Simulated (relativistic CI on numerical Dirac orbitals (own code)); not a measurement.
Fm⁶⁶⁺: sensitivity of the levels to the model

Base calculation: Dirac-Coulomb-Breit CI, orbitals from a KLI potential per configuration, model QED (radiative potential, 1s self-energy scaled to tabulated hydrogen-like ionisation energies), unscaled Slater integrals.

CI space (outside the closed core [Ar] 3d10): 4s2 4p4, 4s2 4p3 4d, 4s 4p5, 4p6, 4s2 4p3 4f, 4s 4p4 4d, 4s 4p4 4f, 4s2 4p2 4d 4f, 4s 4p3 4d2, 4p5 4d, 4p5 4f, 4p4 4d2, 4p3 4d3, 4p3 4d2 4f. Double excitations out of closed p, d and f shells are left out; levels of such configurations are missing from the list, as are those of other unlisted configurations, and high levels can miss mixing partners.

Variants: (1) QED terms removed. Shifts of the energy above 4s2 4p4 3P_2, in eV, for the lowest level and the first level of each name with at least 55 % of one term (blank where a level changes its place among those of its configuration and J or its character, or is not in the variant):

| Level | Base | Δ(1) |
| --- | --- | --- |
| 4s2 4p4 3P_2 | 0.000 | 0.000 |
| 4s2 4p4 1S_0 | 15.355 | -0.002 |
| 4s2 4p3 4d 3P°_0 | 253.021 | +1.116 |
| 4s2 4p4 3P_1 | 484.470 | -0.033 |
| 4s2 4p4 1D_2 | 490.866 | -0.028 |
| 4s2 4p3 4f 3D_1 | 645.062 | +1.162 |
| 4s 4p5 3P°_2 | 662.801 | +3.903 |
| 4s2 4p3 4d 3G°_5 | 832.204 | +0.887 |
| 4s 4p4 4d 3D_1 | 934.190 | +5.206 |
| 4s 4p4 4d 3P_0 | 943.574 | +5.200 |

At this charge energies of transitions that change n are usually good to better than 1 %, and those within a shell (Δn = 0) to a few per cent.

Ionisation energy from the two ground configurations alone: base 4755.53 eV. The NIST ASD value (theoretical) is 4760 eV.

LS names give the leading component of a level, which can be under half, so a name can repeat, a term be missing and a line seem to break the LS rules.

Of two timed runs behind this, the shorter took 3.2 s of wall time and the longer 3.9 s, on one thread of Arm Neoverse N1. The hosts were shared with other jobs.
